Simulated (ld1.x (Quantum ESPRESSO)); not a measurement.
**Logarithmic derivatives: phosphorus (P), ultrasoft**

* Element: phosphorus (P)
* Generator: ld1.x (Quantum ESPRESSO) 7.5
* Type: ultrasoft
* Functional: PBEsol
* Relativity: scalar-relativistic
* Frozen core: [He]
* Valence charge: 13
* Reference configuration: 2s2 2p6 3s2 3p2.5 (charge +0.5)
* Partial waves: 2s (bound): rcut 0.85, rcutus 1.10 bohr; 3s (bound): rcut 0.85, rcutus 1.10 bohr; 2p (bound): rcut 0.85, rcutus 1.00 bohr; 3p (bound): rcut 0.85, rcutus 1.00 bohr; 3d channel at 0.4 Ry: rcut 0.85, rcutus 1.00 bohr
* Local potential: all-electron potential smoothed inside 1.00 bohr (lloc = -1)
* Core correction: none
* Augmentation charge: PSQ, inside the norm-conserving radii

The phase is arctan(r·u′/u) with u = r·R(r), unwrapped; energies in Ry, scanned from -15 to 5 Ry. A pole is an energy at which the radial function vanishes at the test radius. The pseudo phase is shifted by a multiple of π to meet the all-electron one at the reference energy, and phase errors are pseudo minus all-electron; the curves can meet again beyond the range given. Levels narrower than the energy grid can be missing from the lists of poles.

```
channel  radius (bohr)  reference energy (Ry)  poles, all-electron  poles, pseudo  unbroken range about the reference energy with phases within 0.05 rad  phase error 1 Ry above the reference energy (rad)
      s           1.20                  -1.35               -12.72  -12.69, -2.11                                                           -1.8 to -0.7                                             -0.120
      p           1.20                  -0.71                -9.10          -9.10                                                        the whole range                                             -0.000
      d           1.20                   0.40                 none           none                                                        the whole range                                             +0.000
```

The ghost test of this file was not conclusive. Its overlap operator is not positive definite in a basis up to 400 Ry (lowest eigenvalue s -162.81), so the file is unfit for use: the generalised eigenproblem breaks down once the basis is large enough, and its test numbers describe a broken file.

Phases in the d channel:

| E (Ry) | all-electron | pseudo |
| --- | --- | --- |
| -15.00 | 1.358 | 1.358 |
| -14.52 | 1.354 | 1.354 |
| -14.04 | 1.351 | 1.351 |
| -13.56 | 1.347 | 1.347 |
| -13.08 | 1.343 | 1.343 |
| -12.60 | 1.339 | 1.339 |
| -12.12 | 1.335 | 1.335 |
| -11.64 | 1.330 | 1.330 |
| -11.16 | 1.325 | 1.325 |
| -10.68 | 1.320 | 1.320 |
| -10.20 | 1.314 | 1.314 |
| -9.72 | 1.308 | 1.308 |
| -9.24 | 1.302 | 1.302 |
| -8.76 | 1.295 | 1.295 |
| -8.28 | 1.288 | 1.288 |
| -7.80 | 1.280 | 1.280 |
| -7.32 | 1.271 | 1.271 |
| -6.84 | 1.262 | 1.262 |
| -6.36 | 1.252 | 1.252 |
| -5.88 | 1.240 | 1.240 |
| -5.40 | 1.228 | 1.228 |
| -4.92 | 1.214 | 1.214 |
| -4.44 | 1.199 | 1.199 |
| -3.96 | 1.181 | 1.182 |
| -3.48 | 1.162 | 1.162 |
| -3.00 | 1.139 | 1.139 |
| -2.52 | 1.113 | 1.113 |
| -2.04 | 1.082 | 1.082 |
| -1.56 | 1.046 | 1.046 |
| -1.08 | 1.002 | 1.002 |
| -0.60 | 0.948 | 0.948 |
| -0.12 | 0.880 | 0.880 |
| 0.36 | 0.794 | 0.794 |
| 0.84 | 0.682 | 0.682 |
| 1.32 | 0.534 | 0.534 |
| 1.80 | 0.339 | 0.340 |
| 2.28 | 0.094 | 0.095 |
| 2.76 | -0.186 | -0.184 |
| 3.24 | -0.463 | -0.461 |
| 3.72 | -0.702 | -0.700 |
| 4.20 | -0.891 | -0.888 |
| 4.68 | -1.034 | -1.031 |

The run behind this took 1.1 s on one thread (processor not recorded).
